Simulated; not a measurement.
Cu(IH)(SeMe) (C₄H₇CuN₂Se), relaxed as a triplet with UKS PBE0-D4/def2-SVP, starting from the PBE0-D4/def2-SVP geometry of the neutral singlet. Force threshold 0.02 eV/Å.

The relaxation made no stability test and no search for a lower SCF solution. At PBE0-D4/def2-SVP a singlet of charge 0 lies 2.10 eV below the triplet, each at its own geometry.

Start:

```
atom   x (Å)   y (Å)   z (Å)
 Cu1  -0.614  -0.233   1.105
  C2   0.656  -0.650  -0.257
  N3   0.472  -1.352  -1.398
  C4   1.616  -1.448  -2.158
  C5   2.576  -0.776  -1.470
  N6   1.962  -0.308  -0.329
  H7  -0.424  -1.755  -1.642
  H8   1.659  -1.974  -3.107
  H9   3.623  -0.599  -1.699
 H10   2.415   0.234   0.395
Se11  -2.112   0.227   2.745
 C12  -2.842   1.913   2.044
 H13  -2.064   2.684   1.958
 H14  -3.605   2.268   2.751
 H15  -3.318   1.770   1.064
```

| step | energy (eV) | largest force component (eV/Å) | SCF passes |
| --- | --- | --- | --- |
| 1 | -117188.0420 | 2.488 | 28 |
| 2 | -117188.2178 | 0.814 | 34 |
| 3 | -117188.3202 | 0.893 | 34 |
| 4 | -117188.4209 | 1.368 | 33 |
| 5 | -117188.6383 | 0.857 | 34 |
| 6 | -117188.7690 | 0.698 | 33 |
| 7 | -117188.8378 | 0.994 | 32 |
| 8 (rejected) | -117188.8116 | 1.044 | 32 |
| 9 | -117188.9030 | 0.462 | 28 |
| 10 | -117188.9307 | 0.191 | 31 |
| 11 | -117188.9402 | 0.057 | 29 |
| 12 | -117188.9420 | 0.109 | 30 |
| 13 | -117188.9444 | 0.168 | 29 |
| 14 | -117188.9519 | 0.190 | 29 |
| 15 | -117188.9622 | 0.206 | 28 |
| 16 | -117188.9766 | 0.210 | 29 |
| 17 | -117188.9958 | 0.207 | 29 |
| 18 | -117189.0213 | 0.220 | 28 |
| 19 | -117189.0538 | 0.255 | 29 |
| 20 | -117189.1098 | 0.215 | 29 |
| 21 | -117189.2180 | 0.470 | 34 |
| 22 | -117189.4032 | 0.882 | 34 |
| 23 | -117189.5041 | 0.797 | 35 |
| 24 (rejected) | -117189.3418 | 2.310 | 36 |
| 25 | -117189.5542 | 0.535 | 35 |
| 26 | -117189.5698 | 0.293 | 31 |
| 27 | -117189.5769 | 0.036 | 32 |
| 28 | -117189.5769 | 0.007 | 24 |

Force components are those of the run's own axes.

End:

| atom | x (Å) | y (Å) | z (Å) |
| --- | --- | --- | --- |
| Cu1 | -0.965 | -0.284 | 1.637 |
| C2 | 0.296 | -0.544 | 0.132 |
| N3 | 0.058 | -1.099 | -1.076 |
| C4 | 1.118 | -0.961 | -1.946 |
| C5 | 2.076 | -0.288 | -1.259 |
| N6 | 1.547 | -0.052 | -0.008 |
| H7 | -0.818 | -1.555 | -1.298 |
| H8 | 1.109 | -1.345 | -2.962 |
| H9 | 3.071 | 0.034 | -1.555 |
| H10 | 2.021 | 0.439 | 0.738 |
| Se11 | -1.809 | -1.058 | 3.607 |
| C12 | -1.823 | 1.458 | 1.077 |
| H13 | -1.021 | 2.208 | 0.990 |
| H14 | -2.564 | 1.753 | 1.830 |
| H15 | -2.295 | 1.292 | 0.096 |

Bonds lost: Se11–C12 (atoms count from 1). Bonds formed: Cu1–C12 (atoms count from 1).

No frequencies were taken in this run, so the end may be a saddle point.

Hardware: 4 threads of Arm Neoverse V1 on a shared host. Wall time 4.6 min, peak host memory 0.88 GiB.
